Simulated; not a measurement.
Species: the lithium ion Li2+. Configuration: 1s1.

Method: Dirac Kohn-Sham, PBEsol, spin-unpolarised, spherical densities, point nucleus; computed with a radial shooting solver on a logarithmic mesh with Libxc functionals.

Energy parts (hartree):
part                    energy
total                 -4.30987
kinetic                4.29096
electron-nucleus      -8.78781
Hartree                0.90989
exchange-correlation  -0.72291

Orbitals (lengths in bohr, moments of r in powers of bohr; r(max) is where P^2 peaks; r(90%) holds 90 % of the orbital's charge):
\begin{tabular}{lrrrrrr}
orbital & occ. & eigenvalue (hartree) & <1/r> & <r^4> & r(max) & r(90%) \\ \hline
1s1/2 & 1 & -3.60459 & 2.929 & 0.3318 & 0.3383 & 0.923 \\
\end{tabular}

The highest occupied level is 1s1/2 at -98.086 eV. Summed over all electrons, <r^2> = 0.3592 bohr^2, which gives a Langevin (diamagnetic) susceptibility term of -0.285 x 10^-6 cm^3/mol. The density falls to 0.001 e/bohr^3 at r = 1.56 bohr. For comparison, the ionisation energy in NIST's Atomic Spectra Database is 122.45 eV (theoretical). In exact Kohn-Sham theory the highest level is minus the ionisation energy, but local and semilocal functionals leave it too shallow, through self-interaction and a potential that decays too fast; potentials with the right tail come closer.

Beside tabulated values, note that spin-unpolarised runs miss the spin-polarisation part of the exchange energy of open shells.

Cost: the calculation behind this took 0.03 s (wall time) on one thread (processor not recorded).
